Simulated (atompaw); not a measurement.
## Building the PAW (atompaw) potential for Fr (Z = 87) (LDA (PW92), scalar-relativistic).

| Item | Value |
| --- | --- |
| Element | Fr (Z = 87) |
| Generator | atompaw 4.2.0.5 |
| Type | PAW |
| Functional | LDA (PW92) |
| Relativity | scalar-relativistic |
| Frozen core | [Rn] |
| Valence charge | 1 |
| Reference configuration | 6d0 7s0.5 7p0.5 |
| Partial waves | 7s (bound): rc 3.00 bohr; 7s channel at 1.85 Ry: rc 3.00 bohr; 7p (bound): rc 3.00 bohr; 7p channel at 0.35 Ry: rc 3.00 bohr; 6d (bound, empty): rc 3.00 bohr; 6d channel at 2 Ry: rc 3.00 bohr |
| Local potential | bessel scheme, radius 2.26 bohr |
| Core correction | smooth core density matched at 2.05 bohr |
| Augmentation charge | besselshape compensation charge, radius 2.20 bohr; PAW radius 3.00 bohr; waves and projectors: custom polynom vanderbiltortho |

- Cutoffs needed: 6 Ry and 6 Ry (the cutoffs (Ry, on a coarse ladder) from which the occupation-weighted sum of valence levels, in a spherical-Bessel basis at the reference potential, stays within 10 and 1 mRy of its value at 400 Ry)
- Ghost test: ghost states, extra bound levels that the all-electron valence spectrum of the same l lacks: s at -30.6 eV, p at -13.1 eV; a true bound ghost makes a file unfit for plane-wave use (spherical-Bessel basis up to 400 Ry, 20 bohr box)
- Lowest eigenvalue of the overlap operator: 0.47 (s channel)
- Overlap eigenvalues printed by atompaw (projector basis): 0.0226, 0.342, 0.366, 58.1, 162, 3.89e+03
- Share of each valence orbital outside the PAW sphere: 7s 92 %, 7p 98 %, 6d 87 %

Timing: the atompaw run behind this took 14 s of wall time on one thread (processor not recorded).
